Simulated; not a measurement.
`C#CBP` + NH₃ → `C#CBN` + PH₃ at 400 K and 1 bar (cleavage of the B–P bond).

Calculated with an electronic-structure code (gas phase, PBE0-D4/def2-TZVP geometries, no zero-point term in ΔE). CCSD(T)/CBS adds triple-zeta CCSD(T) − MP2 to the extrapolated MP2 energy (def2 sets, frozen cores). This one scheme is used for every species. Each species was taken in one conformer, which may not be the lowest.

| species | CCSD(T)/CBS energy (Eh) | H − E (kJ/mol) | S (J/(mol·K)) |
| --- | --- | --- | --- |
| `C#CBP` | -444.17035 | 155.8 | 333.9 |
| NH₃ | -56.50880 | 104.2 | 203.1 |
| `C#CBN` | -157.99831 | 179.9 | 309.0 |
| PH₃ | -342.72256 | 77.1 | 221.7 |

H − E and S are ideal-gas, rigid-rotor, harmonic terms from PBE0-D4/def2-TZVP, for one conformer and one mirror image of each species. 1 Eh = 2625.50 kJ/mol, R = 8.31446 J/(mol·K).

By hand: ΔE, ΔH, ΔS and ΔG.

ΔE = (-157.99831) + (-342.72256) − (-444.17035) − (-56.50880) = -0.04172 Eh = -109.5 kJ/mol. Δ(H − E) = 179.9 + 77.1 − 155.8 − 104.2 = -3.0, so ΔH = -112.5 kJ/mol. ΔS = 309.0 + 221.7 − 333.9 − 203.1 = -6.3 J/(mol·K). ΔG = -112.5 − 400 × (-6.3)/1000 = -110.0 kJ/mol.

By hand: the equilibrium constant, and the temperature at which ΔG would vanish if ΔH and ΔS stayed fixed.

log₁₀ K = −ΔG/(RT ln 10) = 14.4. ΔG = 0 at ΔH/ΔS = 17857 K, far beyond where these terms or the molecules hold.

The number of gas molecules stays the same, so ΔS is small and ΔH decides. A doubt of 5 kJ/mol in ΔE shifts log₁₀ K by 0.7 here. Other conformers and mirror images would add mixing entropy, several J/(mol·K) or more a flexible species. These are equilibria of isolated gas molecules and say nothing of rates. Largest T1 diagnostic: 0.017 (customary marks: 0.02 for closed shells, 0.045 for open ones).

Wall-clock times of runs on species here (4 to 8 atoms): PBE0-D4/def2-TZVP relaxation (4 runs), 2.4 to 21 s each; PBE0-D4/def2-TZVP vibrational analysis (4 runs), 7.5 to 94 s each. They ran on 2 threads of AMD EPYC 7R13 or Arm Neoverse V1 (where recorded). Some hosts were shared, and the program was a development build.
